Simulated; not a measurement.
Species: C₂H₂Br₂, charge 0, singlet. C2H2Br2 (1,1-dibromoethene, SMILES C=C(Br)Br).
B3LYP-D3(BJ)/def2-TZVP minimum from the program:
```
C
C 1 1.3212
H 2 1.0808 1 120.66
H 2 1.0808 3 118.68 1 -180.00
Br 1 1.8976 2 122.46 3 180.00
Br 1 1.8976 2 122.46 3 0.00
```
Charge 0, spin multiplicity 1.

Atomisation energy term by term, kcal/mol (programs: the program). UHF or UKS for unpaired electrons; spin-orbit terms are left out. Correlated methods leave the cores frozen (noble-gas shells, and filled d and f shells in the p block). No relativity. CBS(X,Y): correlation extrapolated as X^-3, Hartree-Fock from the larger set (Q,5: extrapolated as (X+1)exp(-9√X)). A bracket is a step between two methods taken in the basis named. For partners of very few electrons the exact lower level stands in for a higher one. Spin-orbit terms, left out, reach several kcal/mol for Br and I, and more for heavier atoms. The restricted determinant of C2H2Br2 (C=C(Br)Br, singlet) is unstable towards broken spin symmetry in at least one set run.

| term | basis | kcal/mol |
|---|---|---|
| Hartree-Fock | CBS(cc-pVQZ,cc-pV5Z) | 340.25 |
| CCSD correlation | CBS(cc-pVQZ,cc-pV5Z) | 139.30 |
| (T) | CBS(cc-pVQZ,cc-pV5Z) | 14.02 |
| CCSDT(Q) - CCSD(T) | cc-pVDZ | 0.56 |
| minus zero-point energy | B3LYP-D3(BJ)/def2-TZVP, harmonic | -20.34 |
| sum: D0 |  | 473.8 |
